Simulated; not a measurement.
Bk, configuration [Rn] 5f9 6d2 (not the ground configuration). Calculated with a radial shooting solver on a logarithmic mesh with Libxc functionals: Dirac Kohn-Sham, PBEsol, spin-unpolarised, spherical densities, finite nucleus; open shells fill j = l - 1/2 first; Fermi nuclear charge, rms radius 5.82 fm (estimated from 0.836 A^(1/3) + 0.57 fm).

Unscreened Slater integrals over Kohn-Sham orbitals (hartree). Large and small components are both included. Empty in this configuration: 6d5/2.

integral            value
F0(6d3/2,6d3/2)   0.23171
F2(6d3/2,6d3/2)   0.10705
F0(6d3/2,5f7/2)   0.31701
F2(6d3/2,5f7/2)  0.083727
G3(6d3/2,5f7/2)  0.037132
G5(6d3/2,5f7/2)  0.026792
F0(6d3/2,5f5/2)   0.31892
F2(6d3/2,5f5/2)  0.080818
G1(6d3/2,5f5/2)  0.049283
G3(6d3/2,5f5/2)  0.033743
F0(6d3/2,6p3/2)   0.30627
F2(6d3/2,6p3/2)   0.12000
G1(6d3/2,6p3/2)   0.12547
G3(6d3/2,6p3/2)  0.076251
F0(6d3/2,6d5/2)   0.21222
F2(6d3/2,6d5/2)  0.095875
G2(6d3/2,6d5/2)  0.095367
G4(6d3/2,6d5/2)  0.059340
F0(5f7/2,5f7/2)   0.71297
F2(5f7/2,5f7/2)   0.34209
F4(5f7/2,5f7/2)   0.22018
F6(5f7/2,5f7/2)   0.16062
F0(5f7/2,5f5/2)   0.72887
F2(5f7/2,5f5/2)   0.35102
F4(5f7/2,5f5/2)   0.22629
G2(5f7/2,5f5/2)   0.35049
G4(5f7/2,5f5/2)   0.22602
G6(5f7/2,5f5/2)   0.16502
F0(5f7/2,6p3/2)   0.56795
F2(5f7/2,6p3/2)   0.24495
G2(5f7/2,6p3/2)   0.16500
G4(5f7/2,6p3/2)   0.11950
F0(5f7/2,6d5/2)   0.27653
F2(5f7/2,6d5/2)  0.064042
F4(5f7/2,6d5/2)  0.031055
G1(5f7/2,6d5/2)  0.039628
G3(5f7/2,6d5/2)  0.026471
G5(5f7/2,6d5/2)  0.019100
F0(5f5/2,5f5/2)   0.74557
F2(5f5/2,5f5/2)   0.36080
F4(5f5/2,5f5/2)   0.23305
F0(5f5/2,6p3/2)   0.57597
F2(5f5/2,6p3/2)   0.24424
G2(5f5/2,6p3/2)   0.15863
G4(5f5/2,6p3/2)   0.11587
F0(5f5/2,6d5/2)   0.27789
F2(5f5/2,6d5/2)  0.061447
F4(5f5/2,6d5/2)  0.029141
G1(5f5/2,6d5/2)  0.034481
G3(5f5/2,6d5/2)  0.023741
G5(5f5/2,6d5/2)  0.017309
F0(6p3/2,6p3/2)   0.50646
F2(6p3/2,6p3/2)   0.27450
F0(6p3/2,6d5/2)   0.26930
F2(6p3/2,6d5/2)  0.094068
G1(6p3/2,6d5/2)  0.090561
G3(6p3/2,6d5/2)  0.055057
F0(6d5/2,6d5/2)   0.19622
F2(6d5/2,6d5/2)  0.088253
F4(6d5/2,6d5/2)  0.054620

Time and hardware: the calculation behind this took 0.38 s of wall time on one thread (processor not recorded).
